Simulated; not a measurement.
Initial-state core-level shifts of neutral uranium when its valence configuration changes from [Rn] 5f3 6d1 7s2. All-electron calculation, Dirac Kohn-Sham, PBE, spin-unpolarised, spherical densities, finite nucleus; open shells fill j = l - 1/2 first; Fermi nuclear charge, rms radius 5.8571 fm. Program: a radial shooting solver on a logarithmic mesh with Libxc functionals. Shifts are changes of the shell-averaged eigenvalues in eV (positive: less bound); the change of the density at the nucleus, which sets a Mossbauer isomer shift, is in e/bohr^3, on a base of 6.135e+06.

| valence | 1s | 3p | 5s | 6p | density at nucleus |
|---|---|---|---|---|---|
| 5f4 6d1 7s1 | +3.938 | +4.412 | +4.355 | +2.471 | -237.3 |
| 5f3 6d1 7s1 7p1 | -1.013 | -1.001 | -1.003 | -1.007 | -126.5 |
| 5f3 6d2 7s1 | +0.892 | +0.920 | +0.922 | +0.902 | -157.2 |
| 5f2 6d2 7s2 | -4.135 | -4.753 | -4.595 | -2.015 | +125.3 |
| 5f3.5 6d1 7s0.5 7p1 | +1.265 | +1.552 | +1.506 | +0.399 | -251.9 |
| 5f3 7s2 7p1 | -2.142 | -2.165 | -2.162 | -2.087 | +55.0 |
| 5f3 6d0.5 7s1 7p1.5 | -2.042 | -2.042 | -2.042 | -2.007 | -107.2 |
| 5f3 6d1 7p2 | -1.958 | -1.934 | -1.939 | -1.939 | -265.3 |
| 5f2.5 6d1 7s1.5 7p1 | -3.617 | -3.922 | -3.852 | -2.559 | +20.5 |

Time and hardware: 10 timed runs behind this took 0.27 to 0.41 s of wall time each (median 0.28 s), on one thread (processor not recorded).
